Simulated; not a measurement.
W(C6H5OMe)2 (C14H16O2W), relaxed as a singlet with RKS PBE-D4/def2-SVP, starting from the GFN2-xTB geometry. Force threshold 0.03 eV/Å.

In the def2 sets W takes a core potential; there is no spin–orbit coupling.

Start:

```xyz
33

W     0.066   -0.084   -0.098
C    -2.216   -0.048   -0.734
O    -3.304   -0.525   -0.070
C    -3.518   -1.919   -0.068
C    -1.807    1.265   -0.391
C    -0.732    1.885   -1.073
C    -0.048    1.184   -2.089
C    -0.409   -0.144   -2.395
C    -1.484   -0.772   -1.709
H    -4.299   -2.098    0.668
H    -2.609   -2.454    0.224
H    -3.857   -2.277   -1.046
H    -2.383    1.801    0.351
H    -0.475    2.912   -0.845
H     0.748    1.668   -2.643
H     0.095   -0.677   -3.191
H    -1.788   -1.768   -2.003
C     1.780    0.603    1.387
O     2.256    1.853    1.632
C     3.110    2.434    0.670
C     0.641    0.216    2.137
C     0.106   -1.090    2.014
C     0.699   -2.009    1.121
C     1.795   -1.613    0.326
C     2.331   -0.302    0.444
H     3.210    3.480    0.957
H     2.673    2.368   -0.331
H     4.099    1.965    0.671
H     0.240    0.920    2.854
H    -0.722   -1.390    2.642
H     0.321   -3.022    1.053
H     2.270   -2.322   -0.340
H     3.211   -0.039   -0.127
```

Problem. Estimate the energy that the relaxation releases and the steps that it takes.

Solution. 30.6 kJ/mol, in 5 steps; 24 s on 2 threads of AMD EPYC 7R13 on a shared host and a share (18 GiB) of an NVIDIA H100 80GB HBM3. No frequencies were taken in this run, so the end may be a saddle point.

Problem. Does the start keep its bonding and symmetry?

Solution. By distances, no bond broke or formed. The bond that changes most is W1–C9, from 2.34 to 2.26 Å (atoms count from 1). Point group C2 at the start, C2 at the end, both within 0.05 Å.

Problem. Predict the relaxed structure.

Solution. 
Cartesian coordinates in Å:
```
W 0.0568 -0.0721 -0.0847
C -2.2030 -0.0433 -0.7199
O -3.2993 -0.5278 -0.0653
C -3.4878 -1.9310 -0.0375
C -1.7806 1.2664 -0.3421
C -0.6620 1.8882 -1.0046
C 0.0146 1.1752 -2.0414
C -0.3245 -0.1756 -2.3353
C -1.4141 -0.8184 -1.6366
H -4.3344 -2.1226 0.6493
H -2.5781 -2.4483 0.3453
H -3.7453 -2.3428 -1.0397
H -2.3481 1.7972 0.4365
H -0.3765 2.9212 -0.7552
H 0.8837 1.6340 -2.5388
H 0.2429 -0.7377 -3.0933
H -1.7014 -1.8441 -1.9080
C 1.7606 0.6049 1.3814
O 2.2541 1.8542 1.6276
C 3.0821 2.4454 0.6426
C 0.5935 0.2403 2.1172
C 0.0198 -1.0730 1.9654
C 0.6358 -2.0003 1.0699
C 1.7238 -1.6000 0.2441
C 2.2690 -0.2665 0.3588
H 3.2558 3.4909 0.9618
H 2.5822 2.4420 -0.3532
H 4.0675 1.9337 0.5562
H 0.1682 0.9693 2.8226
H -0.8428 -1.3736 2.5788
H 0.1921 -2.9989 0.9316
H 2.1528 -2.3023 -0.4874
H 3.1425 0.0154 -0.2461
```
Bond lengths: 12 × C–C 1.42 to 1.45 Å; 12 × C–W 2.26 to 2.35 Å; 4 × C–O 1.37 to 1.42 Å; 16 × C–H 1.10 to 1.11 Å.
